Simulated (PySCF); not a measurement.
Highest occupied level (eV) of eight silicon and germanium compounds: PBE beside B3LYP, computed with PySCF for isolated molecules in the bases named; differences from unrounded values. The eight are the first of their class met in an unordered collection, after screening for sound electronic states; none was chosen by its value. Each molecule has one DFT geometry for both levels.

```json
[
 {"molecule": "C₃H₄ClFSi, SMILES C(=C=CF)([SiH3])Cl", "basis": "def2-TZVP", "B3LYP": "-7.61", "PBE": "(withheld)", "difference": "(withheld)"},
 {"molecule": "CH12OSi4, SMILES [Si@@H](C[SiH3])([SiH2][SiH3])O", "basis": "def2-TZVP", "B3LYP": "-7.55", "PBE": "-6.66", "difference": "0.89"},
 {"molecule": "C3H7NOSi, SMILES N#CCCO[SiH3]", "basis": "def2-TZVP", "B3LYP": "-8.45", "PBE": "(withheld)", "difference": "(withheld)"},
 {"molecule": "C3H6OSi, SMILES C=CC(=O)[SiH3]", "basis": "def2-TZVP", "B3LYP": "-6.82", "PBE": "-5.60", "difference": "1.22"},
 {"molecule": "C₃H₈N₂Si, SMILES C1N=C[Si@@]1(N)C", "basis": "def2-TZVP", "B3LYP": "-6.29", "PBE": "-5.15", "difference": "1.14"},
 {"molecule": "C3H10Si3, SMILES [SiH2]([SiH2]C#C[SiH3])C", "basis": "def2-TZVP", "B3LYP": "-7.42", "PBE": "-6.53", "difference": "0.88"},
 {"molecule": "CH₄ClFOSi₂, SMILES F[Si@H]1OC[Si@@H]1Cl", "basis": "def2-TZVP", "B3LYP": "-7.77", "PBE": "-6.75", "difference": "1.02"},
 {"molecule": "Si(Cl)(OH)(NH2)2 (ClH5N2OSi), SMILES N[Si](N)(O)Cl", "basis": "def2-TZVP", "B3LYP": "-7.50", "PBE": "(withheld)", "difference": "(withheld)"}
]
```

**Question.** What belongs in the gaps? (An estimate is asked for; the answer gives what the named calculation found.)

**Answer.** 
- C₃H₄ClFSi, SMILES C(=C=CF)([SiH3])Cl, PBE: -6.61
- C₃H₄ClFSi, SMILES C(=C=CF)([SiH3])Cl, difference: 1.00
- Si(Cl)(OH)(NH2)2 (ClH5N2OSi), SMILES N[Si](N)(O)Cl, PBE: -6.25
- Si(Cl)(OH)(NH2)2 (ClH5N2OSi), SMILES N[Si](N)(O)Cl, difference: 1.25
- C3H7NOSi, SMILES N#CCCO[SiH3], PBE: -7.15
- C3H7NOSi, SMILES N#CCCO[SiH3], difference: 1.30

PBE lies below B3LYP in 0 and above it in 8 of the eight; the mean signed difference is 1.09 and the largest 1.30 eV.
